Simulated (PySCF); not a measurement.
Two species compared at the same levels of theory.

First species: C4H6F3P.
SMILES: `C/C=P/CC(F)(F)F`

Second species: C4H4Cl2O2.
SMILES: `CO/C=C(/Cl)C(=O)Cl`

Levels: B3LYP/def2-SVPD for dipole moment, HOMO energy, LUMO energy, HOMO–LUMO gap, static isotropic polarisability and electronic spatial extent ⟨r²⟩ about the centre of nuclear charge; TDDFT B3LYP/def2-SVPD for lowest singlet excitation; TDA B3LYP/def2-SVPD for lowest triplet excitation (Tamm–Dancoff); GFN2-xTB for rotational constant A and rotational constant C. Geometries: GFN2-xTB. All species are isolated and taken at one optimised geometry, non-relativistic unless stated; the electronic structure was computed with PySCF and density fitting.

Dipoles, sizes and rotational constants follow the conformer. The torsions of the flexible species, by atom-mapped SMILES:
- `[CH3:1]/[CH:2]=[P:3]/[CH2:4][C:5]([F:6])([F:7])[F:8]`: C2–P3–C4–C5 86°, P3–C4–C5–F6 54°
- `[CH3:1][O:2]/[CH:3]=[C:4](/[Cl:5])[C:6](=[O:7])[Cl:8]`: C1–O2–C3–C4 178°, C3–C4–C6–O7 0°

Values for the first species:

```
Dipole moment                                                     : 2.65 D
HOMO energy                                                       : -7.18 eV
LUMO energy                                                       : -1.90 eV
HOMO–LUMO gap                                                     : 5.28 eV
Lowest singlet excitation                                         : 4.84 eV
Lowest triplet excitation (Tamm–Dancoff)                          : 2.85 eV
Static isotropic polarisability                                   : 79.0 au
Electronic spatial extent ⟨r²⟩ about the centre of nuclear charge : 1322 bohr²
Rotational constant A                                             : 3.513 GHz
Rotational constant C                                             : 0.873 GHz
```

Task: Estimate the same properties for the second species, and the change in each.

Result: 
| property | first | second | second less first |
| --- | --- | --- | --- |
| dipole moment | 2.65 D | 5.37 D | +2.72 D |
| HOMO energy | -7.18 eV | -7.09 eV | +0.09 eV |
| LUMO energy | -1.90 eV | -2.34 eV | -0.44 eV |
| HOMO–LUMO gap | 5.28 eV | 4.75 eV | -0.53 eV |
| lowest singlet excitation | 4.84 eV | 4.19 eV | -0.65 eV |
| lowest triplet excitation (Tamm–Dancoff) | 2.85 eV | 2.89 eV | +0.04 eV |
| static isotropic polarisability | 79.0 au | 90.6 au | +11.6 au |
| electronic spatial extent ⟨r²⟩ about the centre of nuclear charge | 1322 bohr² | 1577 bohr² | +255 bohr² |
| rotational constant A | 3.513 GHz | 2.221 GHz | -1.292 GHz |
| rotational constant C | 0.873 GHz | 0.662 GHz | -0.211 GHz |

On the first: No computed singlet falls in the visible range (750 to 380 nm, 1.65 to 3.26 eV); S1 lies 1.58 eV above its blue end. S1 lies 0.44 eV below the HOMO–LUMO gap; its leading configuration is HOMO−1→LUMO, weight 0.98.

On the second: The principal polarisabilities are 56.8, 86.5 and 128.6 au; their mean is the isotropic value. The polarisability is 13.43 Å³ as a volume (1 au = 0.148185 Å³), or 1.16 au for each of the 78 electrons.

Timing: of two timed runs behind this (TDDFT B3LYP/def2-SVPD; inputs of 12 to 14 atoms), the shorter took 42 s of wall time and the longer 93 s, on one thread of Intel Xeon Platinum 8375C (where recorded). Some hosts were shared with other jobs.
